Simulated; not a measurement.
Results at the PBE0-D4/def2-TZVP geometry: LUMO energy (ωB97M-V/def2-TZVPP) 1.69 eV; HOMO–LUMO gap (PBE0/def2-TZVPP) 7.52 eV; LUMO energy (B3LYP/def2-TZVPP) -0.82 eV.

Each molecule was computed in one conformer, which needn't be the lowest.

Question: Which molecule gave them?
A. `N=C(CF)CF`
B. `CB1CN1`
C. `BCOC(F)F`
D. `CC1C[SiH2]1`

Answer: A. The others give `BCOC(F)F`: -0.03, 6.62, -2.22; `CB1CN1`: 2.18, 8.35, 0.71; `CC1C[SiH2]1`: 1.93, 7.00, 0.08.

B3LYP here is the variant with VWN-RPA as its local correlation; programs differ in this.

Wall-clock times of runs on species here: PBE0-D4/def2-TZVP vibrational analysis (3 runs), 2 to 3.8 min each. They ran on 2 to 4 threads of Arm Neoverse V1 or Arm Neoverse V2. Shared hosts; development build.
